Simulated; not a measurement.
Reactions of CH₇B₂FSi, SMILES `BCB[SiH2]F`.

Computed with an electronic-structure code on PBE0-D4/def2-TZVP structures; ΔE is electronic, products minus reactants. CCSD(T)/CBS is the MP2 limit (def2-TZVPP, def2-QZVPP) plus CCSD(T) − MP2 in def2-TZVPP, frozen cores. This one scheme is used for every species. For Ge outer-core shells are correlated without core-valence functions, which leaves a few kJ/mol of doubt a bond. Scalar relativity is left out up to krypton. One conformer a species, not always the lowest.

Q: Order these by ΔE at CCSD(T)/CBS, lowest first. (An estimate is asked.)
A. `BCB[SiH2]F` + `[OH][AlH2]` → `B[CH2][AlH][OH]` + `B[SiH2]F`
B. `BCB[SiH2]F` + `CN[SiH2]F` → `CN([SiH2]F)[SiH2]F` + `BCB`
C. `BCB[SiH2]F` + HCl → `BCCl` + `B[SiH2]F`
D. `BCB[SiH2]F` + `BNC` → `BN(C)[SiH2]F` + `BCB`
E. `BCB[SiH2]F` + H₂O → `O[SiH2]F` + `BCB`
F. `BCB[SiH2]F` + `[SiH3][GeH3]` → `F[SiH2][GeH2][SiH3]` + `BCB`

A: E (-130.2 kJ/mol), B (-94.3 kJ/mol), D (-75.5 kJ/mol), F (-34.0 kJ/mol), A (-17.3 kJ/mol), C (+95.7 kJ/mol).

Largest T1 diagnostic: 0.013, for `B[CH2][AlH][OH]`.

Wall times of runs on species here: PBE0-D4/def2-TZVP vibrational analysis (12 runs), 0.8 s to 3.2 min each. They ran on 2 to 4 threads of various AMD EPYC, Arm Neoverse and Intel Xeon processors (where recorded). Some shared hosts; development build.
